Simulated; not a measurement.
# Loss of H2: C5H10O2 → C5H8O2 + H2

Species: C5H10O2 (methyl butyrate) `CCCC(=O)OC`, singlet; C5H8O2 (methyl crotonate) `C/C=C/C(=O)OC`, singlet; H2 (hydrogen), singlet. 

Shapes, held fixed at every level: PBE0-D4/def2-TZVP. Flexible molecules stand in one conformer, not always the lowest. Programs: an electronic-structure code. Electronic energies: no zero-point or thermal term.

```tsv
level	kind	ΔE (kJ/mol)	less CCSD(T)/CBS estimate
HF/def2-TZVPP	Hartree–Fock	+138.6	-3.7
PBE-D4/def2-TZVPP	GGA	+135.7	-6.6
r2SCAN-D4/def2-TZVPP	meta-GGA	+139.5	-2.8
B3LYP-D4/def2-TZVPP	global hybrid	+129.6	-12.7
wB97M-V/def2-TZVPP	range-separated hybrid	+145.6	+3.3
B2PLYP/def2-TZVPP	double hybrid	+132.9	-9.4
CCSD/def2-TZVPP	coupled cluster or CI	+147.3	+5.0
CCSD(T)/CBS estimate	coupled cluster or CI	+142.3	0.0
```

The highest level, CCSD(T)/CBS estimate, gives ΔE = +142.3 kJ/mol; the levels span +129.6 to +147.3. The column of differences is taken from that level and isn't an error. No measured value is set beside it here. The CBS estimate extrapolates MP2 from def2-TZVPP and def2-QZVPP and adds CCSD(T) − MP2 in the triple-zeta set, cores frozen; for H2 it overshoots the exact energy by about 1 mEh.

Time and hardware: 20 of the runs behind this (inputs of 2 to 17 atoms) needed 0.1 s to 4.3 min of wall time each (median 3.5 s), on 2 threads of AMD EPYC 7R13 (where recorded), plus one NVIDIA H100 GPU for 13 of the runs. Some hosts and some GPUs were shared, so the times are rough. The program was a development build.
